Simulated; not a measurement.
Species: CH$_{2}$AlN, SMILES `[C]([AlH2])#N` with one electron removed (charge 1, multiplicity 2), formula CH₂AlN.

### Question
How many basis functions does frozen-core CCSD(T)/cc-pVTZ // B3LYP-D3(BJ)/def2-TZVP use, how many core orbitals are frozen, and how many electrons are correlated?

### Answer
122 basis functions and 7 frozen orbitals, which leaves 13 correlated electrons. Core time is of the order of minutes.
